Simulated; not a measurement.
Q: Coherent X-ray form factor from a spherical all-electron density. Method: scalar-relativistic Kohn-Sham, LB94 model potential, spin-polarised, spherical densities, finite nucleus; Fermi nuclear charge, rms radius of each element as measured or else 0.836 A^(1/3) + 0.57 fm; computed with a radial shooting solver on a logarithmic mesh with Libxc functionals.

| sin(theta)/lambda (1/angstrom) | f0 (electrons) |
|---|---|
| 0.05 | 69.843 |
| 0.1 | 69.376 |
| 0.15 | 68.611 |
| 0.2 | 67.569 |
| 0.25 | 66.274 |
| 0.3 | 64.759 |
| 0.4 | 61.207 |
| 0.5 | 57.207 |
| 0.6 | 53.036 |
| 0.8 | 45.024 |
| 1 | 38.180 |
| 1.25 | 31.432 |
| 1.5 | 26.237 |
| 2 | 19.098 |

The species is in the configuration that NIST lists as its ground one. Which atom or ion scatters so?

A: The berkelium ion Bk27+, [Xe] 4f14 5d2. Extrapolating in s^2 from the first two rows gives f0(0) = 70.0, near the electron count 70; among species with that count, the fall with angle is slower the higher Z, and the table is that of Z = 97; from so few rows the species is fixed only to a neighbour or two.

The run behind this needed 0.34 s of wall time on one thread (processor not recorded).
